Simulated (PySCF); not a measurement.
# Electron correlation in At⁺ (astatine, charge +1)

[Xe] 4f14 5d10 6s2 6p4, high-spin 3P determinant. Calculation: PySCF 2.14, in aug-cc-pwCVTZ-PP with ECP60MDF; scalar relativity through the core potential. Frozen: 5s2 5p6 5d10; 6 electrons correlated.

| level | correlation energy (mhartree) |
| --- | --- |
| CCSD | -95.46 |
| (T) | -2.52 |
| CCSD(T) | -97.98 |

Diagnostics: T1 = 0.0063, D1 = 0.0168, largest double amplitude 0.027.

Spin-orbit coupling is strong in this species (close to jj coupling), so the high-spin LS determinant is a model state, not a physical level.

Cost of the coupled-cluster step: roughly 40 core-seconds, for 6 correlated electrons.

Iterations:

```
CC2 = 0
CCSD nocc = (np.int64(4), np.int64(2)), nmo = (87, 87)
frozen orbitals [[0, 1, 2, 3, 4, 5, 6, 7, 8], [0, 1, 2, 3, 4, 5, 6, 7, 8]]
max_cycle = 100
direct = 0
conv_tol = 1e-08
conv_tol_normt = 1e-06
diis_space = 8
diis_start_cycle = 0
Init t2, MP2 energy = -0.0813494586367785
Init E_corr(UCCSD) = -0.0813494586435422
cycle = 1  E_corr(UCCSD) = -0.0920820234923308  dE = -0.0107325648  norm(t1,t2) = 0.0363656
cycle = 2  E_corr(UCCSD) = -0.0944410901773395  dE = -0.00235906669  norm(t1,t2) = 0.0119068
cycle = 3  E_corr(UCCSD) = -0.0954948711539751  dE = -0.00105378098  norm(t1,t2) = 0.00482674
cycle = 4  E_corr(UCCSD) = -0.0954585172822988  dE = 3.63538717e-05  norm(t1,t2) = 0.000668269
cycle = 5  E_corr(UCCSD) = -0.0954586126356422  dE = -9.53533434e-08  norm(t1,t2) = 0.000108165
cycle = 6  E_corr(UCCSD) = -0.095459537518393  dE = -9.24882751e-07  norm(t1,t2) = 2.6581e-05
cycle = 7  E_corr(UCCSD) = -0.0954595072437727  dE = 3.02746203e-08  norm(t1,t2) = 6.93641e-06
cycle = 8  E_corr(UCCSD) = -0.0954595092968316  dE = -2.05305893e-09  norm(t1,t2) = 1.58321e-06
cycle = 9  E_corr(UCCSD) = -0.0954595050435484  dE = 4.25328325e-09  norm(t1,t2) = 3.85753e-07
UCCSD converged
E(UCCSD) = -261.1268617946804  E_corr = -0.09545950504354839
UCCSD(T) correction = -0.00251990295259194
```

Spin-orbit coupling is strong in this species, so the high-spin LS determinant is a model state.
